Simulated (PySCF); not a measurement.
Ga(H)2(Cl)(OH2) (ClGaH4O), SMILES O.[Cl][GaH2] (of its parts, which are bonded in the computed structure), neutral, multiplicity 1. Atoms are numbered in the order given.

```xyz
7

Ga     0.6871    -0.2410    -0.0038
H      1.1440    -1.1668     1.1610
H      1.5537     0.3786    -1.1493
Cl    -1.4445    -0.4785    -0.5502
O      0.1226     1.5641     1.0060
H     -0.8407     1.5175     0.8672
H      0.4176     2.3630     0.5461
```
Charge 0, spin multiplicity 1.

Geometry optimised at ωB97X-D3(BJ)/def2-SVP.

Level of theory: CAM-B3LYP/def2-TZVPD run with PySCF.

Mulliken values depend strongly on the basis, most of all with diffuse functions as here. ESP charges are fitted to the potential on shells at 1.4 to 2.0 van der Waals radii. Atomic charges (e):

| atom | meta-Löwdin | Mulliken | ESP fit |
|---|---|---|---|
| Ga1 | 0.39 | 0.55 | 0.57 |
| H2 | -0.08 | -0.14 | -0.16 |
| H3 | -0.09 | -0.16 | -0.20 |
| Cl4 | -0.40 | -0.42 | -0.38 |
| O5 | -0.56 | -0.54 | -0.58 |
| H6 | 0.38 | 0.35 | 0.35 |
| H7 | 0.37 | 0.36 | 0.40 |
